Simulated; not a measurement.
The americium ion Am26+, 69 electrons, occupied as [Xe] 4f14 5d1. Method: scalar-relativistic Kohn-Sham, PBEsol, spin-polarised, spherical densities, point nucleus; open shells are filled with parallel spins first (spin-orbit coupling, left out, can overturn this in heavy ions); computed with a radial shooting solver on a logarithmic mesh with Libxc functionals.

Unscreened Slater integrals over Kohn-Sham orbitals (eV). They are taken over the spin-up orbitals. Empty in this configuration: 5f.

integral,value
"F0(5d,5d)",34.392
"F2(5d,5d)",18.294
"F4(5d,5d)",12.679
"F0(5d,5p)",35.758
"F2(5d,5p)",18.970
"G1(5d,5p)",23.886
"G3(5d,5p)",15.257
"F0(5d,5s)",37.084
"G2(5d,5s)",17.356
"F0(5d,4f)",42.808
"F2(5d,4f)",13.009
"F4(5d,4f)",6.6228
"G1(5d,4f)",3.7664
"G3(5d,4f)",4.0532
"G5(5d,4f)",3.4315
"F0(5d,5f)",32.809
"F2(5d,5f)",17.073
"F4(5d,5f)",11.682
"G1(5d,5f)",21.179
"G3(5d,5f)",13.605
"G5(5d,5f)",9.9594
"F0(5p,5p)",37.384
"F2(5p,5p)",20.186
"F0(5p,5s)",38.988
"G1(5p,5s)",25.884
"F0(5p,4f)",45.656
"F2(5p,4f)",14.978
"G2(5p,4f)",4.5758
"G4(5p,4f)",4.2880
"F0(5p,5f)",33.954
"F2(5p,5f)",17.341
"G2(5p,5f)",16.072
"G4(5p,5f)",11.214
"F0(5s,5s)",40.946
"F0(5s,4f)",49.097
"G3(5s,4f)",5.7386
"F0(5s,5f)",35.056
"G3(5s,5f)",11.934
"F0(4f,4f)",75.467
"F2(4f,4f)",39.291
"F4(4f,4f)",25.462
"F6(4f,4f)",18.570
"F0(4f,5f)",40.191
"F2(4f,5f)",11.679
"F4(4f,5f)",5.8160
"F6(4f,5f)",3.7631
"G0(4f,5f)",3.4985
"G2(4f,5f)",4.5903
"G4(4f,5f)",3.6555
"G6(4f,5f)",2.8847
"F0(5f,5f)",31.504
"F2(5f,5f)",16.422
"F4(5f,5f)",11.246
"F6(5f,5f)",8.5032

Derived for the open shells (J is the average intra-shell exchange parameter used in DFT+U). 5d: Racah B = F2/49 - 5 F4/441 = 0.2296 eV, C = 35 F4/441 = 1.006 eV, C/B = 4.38, F4/F2 = 0.693, J = (F2 + F4)/14 = 2.212 eV.

The calculation behind this took 0.31 s of wall time on one thread (processor not recorded).
